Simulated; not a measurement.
Consider the ligand exchange at the Si–C bond: `C=C[Si](N)(O)Cl` + HCl → `N[Si](O)(Cl)Cl` + `C=C`.

Program: an electronic-structure code. Geometries: PBE0-D4/def2-TZVP. ΔE: electronic, gas phase. CCSD(T)/CBS adds triple-zeta CCSD(T) − MP2 to the extrapolated MP2 energy (def2 sets, frozen cores). This one scheme is used for every species. DFT in def2-TZVPP. B3LYP here is the variant with VWN-RPA as its local correlation; programs differ in this. Each species was taken in one conformer, which may not be the lowest.

```json
{"level": "PBE-D4", "ΔE (eV)": "-0.95"}
{"level": "r2SCAN-D4", "ΔE (eV)": "-1.01"}
{"level": "PBE0-D4", "ΔE (eV)": "-0.98"}
{"level": "PBE", "ΔE (eV)": "-0.98"}
{"level": "B3LYP", "ΔE (eV)": "-1.02"}
{"level": "CCSD/def2-TZVPP", "ΔE (eV)": "-0.95"}
{"level": "CCSD(T)/def2-TZVPP", "ΔE (eV)": "-0.94"}
{"level": "SCS-MP2/def2-QZVPP", "ΔE (eV)": "-1.00"}
```

What does CCSD(T)/CBS give? (Estimate.)

Computed: -0.98 eV. The listed levels differ from it by 0.03, -0.03, 0.00, 0.00, -0.04, 0.03, 0.04, -0.02 eV.

Largest T1 diagnostic among the species: 0.011.

In def2-TZVPP, CCSD(T) changes the Hartree–Fock value by +0.16 eV (the triples alone add +0.02 eV) and MP2 changes it by +0.12 eV. The D4 term adds +0.04 eV with B3LYP and +0.03 eV with PBE0; it sums over pairs of atoms, weighted by their polarisabilities, and B3LYP, whose exchange is more repulsive, gets the larger term.

CCSD(T)/CBS has its own doubt, a few kJ/mol and more with outer-core shells, so smaller differences from it don't rank the levels.

Wall times of runs on species here (2 to 12 atoms): PBE0-D4/def2-TZVPP single point (4 runs), 0.2 to 4.6 s each on 2 threads, plus one NVIDIA H100 GPU for one of the runs; PBE0-D4/def2-TZVP relaxation (4 runs), 0.65 to 20 s each on 2 threads, plus one NVIDIA H100 GPU for 2 of the runs. The processor was AMD EPYC 7R13 (where recorded). Some hosts and some GPUs were shared, and the program was a development build.
